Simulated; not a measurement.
Computed with an electronic-structure code on PBE0-D4/def2-TZVP structures; ΔE is electronic, products minus reactants. CCSD(T)/CBS adds triple-zeta CCSD(T) − MP2 to the extrapolated MP2 energy (def2 sets, frozen cores). Functionals use def2-TZVPP. B3LYP here is the variant with VWN-RPA as its local correlation; programs differ in this. HSE06 is defined as in plane-wave codes. One conformer a species, not always the lowest.

Consider the isomerisation: `BCCCO` → `BOC(C)C`.

(1) Is it downhill or uphill in electronic energy at CCSD(T)/CBS, and by how much? (Best estimate.)

(2) What do these levels give: revPBE-D4, PBE0-D4, B3LYP-D4, HSE06-D4, B2PLYP, revPBE, HF/def2-SVP, CCSD(T)/def2-SVP, HF/def2-TZVPP, MP2/def2-QZVPP, HF/CBS(def2), CCSD/CBS(def2)? (Estimate.)

(3) What do rigid-rotor, harmonic-oscillator terms from PBE0-D4/def2-TZVP frequencies (298.15 K, 1 bar) make of the CCSD(T)/CBS value? (Estimate.)

Largest T1 diagnostic among the species: 0.012.

Answers

(1) The program gave: Downhill: ΔE = -169.8 kJ/mol.

(2) Computed: revPBE-D4 -165.2, PBE0-D4 -164.9, B3LYP-D4 -174.0, HSE06-D4 -165.0, B2PLYP -174.6, revPBE -163.3, HF/def2-SVP -175.7, CCSD(T)/def2-SVP -189.2, HF/def2-TZVPP -170.7, MP2/def2-QZVPP -172.4, HF/CBS(def2) -171.3, CCSD/CBS(def2) -168.0 kJ/mol.

(3) The program gave: ΔZPE = +4.4 kJ/mol, ΔH = -166.6 kJ/mol, ΔS = -8 J/(mol·K), ΔG = -164.2 kJ/mol.

At CCSD(T), def2-SVP lies −19.4 kJ/mol from the extrapolated value and def2-TZVPP −2.1 kJ/mol. Leaving LDA and LC-ωPBE aside and taking each functional with its dispersion term where it has one, the values, not all of them listed here, spread over 11.2 kJ/mol, from CAM-B3LYP-D4 to PBE0-D4. LDA lies −6.6 kJ/mol from PBE without D4.

Wall times of runs on species here (14 atoms): LC-wPBE/def2-TZVPP single point, 1.5 s; PBE-D4/def2-TZVPP single point (2 runs), 1.6 to 2.3 s each; CAM-B3LYP-D4/def2-TZVPP single point (2 runs), 1.9 to 2.8 s each; CCSD(T)/def2-SVP single point (2 runs), 2.5 to 7 s each; PBE0-D4/def2-TZVP relaxation (2 runs), 18 to 56 s each; CCSD(T)/def2-TZVPP single point (2 runs), 72 s to 3.6 min each. They ran on 4 threads of Intel Xeon 6975P-C (where recorded). Some hosts were shared, and the program was a development build.
